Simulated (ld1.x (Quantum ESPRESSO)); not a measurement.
# Building the PAW potential for Pa (PW91, scalar-relativistic).

The input file (ld1.x (Quantum ESPRESSO) 7.5):

```
&input
   title='Pa', zed=91., rel=1, dft='PW91', iswitch=3,
   config='[Rn] 5f2 6d1 7s2 7p0',
   nld=4, rlderiv=4.45, eminld=-4.0, emaxld=5.0, deld=0.02
 /
 &inputp
   pseudotype=3, lpaw=.true., tm=.true., lloc=-1, rcloc=1.15,
   nlcc=.true., new_core_ps=.true., rcore=1.10,
   which_augfun='BESSEL', rmatch_augfun=1.15,
   file_pseudopw='Pa.UPF', file_wfcaegen='ae.wfc', file_wfcncgen='nc.wfc', file_beta='beta', file_chi='chi', file_wfcusgen='us.wfc'
 /
8
7S  1  0   2.00   0.00  1.40  1.75  0.0
7S  1  0   0.00   3.35  1.40  1.75  0.0
6P  2  1   6.00   0.00  2.40  3.00  0.0
7P  3  1   0.00   0.00  2.40  3.00  0.0
6D  3  2   1.00   0.00  2.95  4.10  0.0
6D  3  2   0.00   3.05  2.95  4.10  0.0
5F  4  3   2.00   0.00  1.05  1.40  0.0
5F  4  3   0.00   1.75  1.05  1.40  0.0
 &test
   configts(1)='5f2 6p6 6d1 7s2 7p0'
 /
```

Command:

```bash
ld1.x < Pa.in > Pa.out
```

Resulting log (shortened: banner, matrices, multipoles, cross overlaps and the repeated all-electron block are left out):

```
[... start of the log left out ...]

       Zero norm: self consistency problem; state:  4 (l=  0, j=0.0)

       Warning: n=2, l=1 expected 0 nodes, found 1
       Setting wfc to zero for this iteration
       (This warning will only be printed once per wavefunction)

       Warning: n=3, l=2 expected 0 nodes, found 1
       Setting wfc to zero for this iteration
       (This warning will only be printed once per wavefunction)

       Zero norm: self consistency problem; state:  3 (l=  2, j=0.0)
       Zero norm: self consistency problem; state:  4 (l=  0, j=0.0)
       Zero norm: self consistency problem; state:  3 (l=  2, j=0.0)
       Zero norm: self consistency problem; state:  4 (l=  0, j=0.0)
       Zero norm: self consistency problem; state:  2 (l=  1, j=0.0)
       Zero norm: self consistency problem; state:  3 (l=  2, j=0.0)
       Zero norm: self consistency problem; state:  4 (l=  0, j=0.0)
       Zero norm: self consistency problem; state:  2 (l=  1, j=0.0)
       Zero norm: self consistency problem; state:  3 (l=  2, j=0.0)
       Zero norm: self consistency problem; state:  4 (l=  0, j=0.0)
       Zero norm: self consistency problem; state:  3 (l=  2, j=0.0)
       Zero norm: self consistency problem; state:  4 (l=  0, j=0.0)

       Warning: n=4, l=3 expected 0 nodes, found 1
       Setting wfc to zero for this iteration
       (This warning will only be printed once per wavefunction)

       Zero norm: self consistency problem; state:  1 (l=  3, j=0.0)

 %%%%%%%%%%%%%%%%%%%%%%%%%%%%%%%%%%%%%%%%%%%%%%%%%%%%%%%%%%%%%%%%%%%%%%%%%%%%%%
     Error in routine new_paw_hamiltonian (1):
     negative rho
 %%%%%%%%%%%%%%%%%%%%%%%%%%%%%%%%%%%%%%%%%%%%%%%%%%%%%%%%%%%%%%%%%%%%%%%%%%%%%%

     stopping ...
```

The run stopped because the pseudo-density turned negative during the self-consistent test, most likely because a state had been found with a wrong node count and its wave set to zero before.

The run took about 0.87 s on one core of a shared server CPU.
